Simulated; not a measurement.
The gradient vanishes at this geometry of CH3ClSi.

```xyz
6

C      1.2740     0.5372    -0.5061
Si    -0.5483     0.0858    -0.0435
Cl     2.3129    -0.5256     0.3185
H     -0.8286    -1.3315    -0.4479
H     -1.4749     1.0097    -0.7596
H     -0.7350     0.2243     1.4385
```
Charge 0, spin multiplicity 1.

Task: Is this stationary point a minimum or a saddle point for PBE/def2-TZVP, restricted? Give the evidence from the Hessian.

Result: First-order saddle, 178i cm⁻¹. Vibrational wavenumbers (cm⁻¹): 178i, 197, 409, 537, 617, 817, 851, 886, 909, 2128, 2144, 2191. The lowest imaginary mode moves mainly H6, H4, H5. Stepping along it and relaxing lowers the energy by 1.43 kcal/mol: the bonds are kept (that point against this one: sorted bond angles differing by up to 11°; Cl–C–Si–H torsions 0/123/124° against 60/180°), and the point group is then Cs (minimum). Another start of this set ends 96.6 kcal/mol lower than the final point (C[Si]Cl; Cs). The multiplicity was held at 1; other spin states were not compared, and one may lie lower.
